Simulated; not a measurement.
Consider the substitution at a C–B bond: `CBC=O` + `C=CCO` → `C=CCOC=O` + `BC`.

Program: an electronic-structure code. Geometries: PBE0-D4/def2-TZVP. ΔE: electronic, gas phase. CCSD(T)/CBS adds triple-zeta CCSD(T) − MP2 to the extrapolated MP2 energy (def2 sets, frozen cores). This one scheme is used for every species. Functionals use def2-TZVPP. One conformer a species, not always the lowest.

| level | ΔE (kJ/mol) |
| --- | --- |
| B97M-V | -51.3 |
| r2SCANh-D4 | -54.0 |
| r2SCAN0-D4 | -54.0 |
| HF/CBS(def2) | -55.7 |

(1) What does CCSD(T)/CBS give? (Best estimate.)

Largest T1 diagnostic among the species: 0.016.

Answers

(1) The calculation gave: -44.6 kJ/mol. The listed levels differ from it by -6.7, -9.4, -9.4, -11.1 kJ/mol.

From BLYP to BHLYP (50 % exact exchange), in def2-TZVPP and without D4, ΔE moves by −5.9 kJ/mol. Leaving LDA and LC-ωPBE aside and taking each functional with its dispersion term where it has one, the values, not all of them listed here, spread over 8.7 kJ/mol, from r2SCANh-D4 to revPBE-D4. LDA lies −11.7 kJ/mol from PBE without D4.

CCSD(T)/CBS has its own doubt, a few kJ/mol and more with outer-core shells, so smaller differences from it don't rank the levels.

Wall-clock times of runs on species here (7 to 12 atoms): revPBE-D4/def2-TZVPP single point (4 runs), 1.1 to 5 s each; PBE0-D4/def2-TZVP vibrational analysis (4 runs), 38 s to 5.1 min each. They ran on 2 to 4 threads of AMD EPYC 7571 or Arm Neoverse V1 (where recorded). Some hosts were shared with other jobs. The program was a development build.
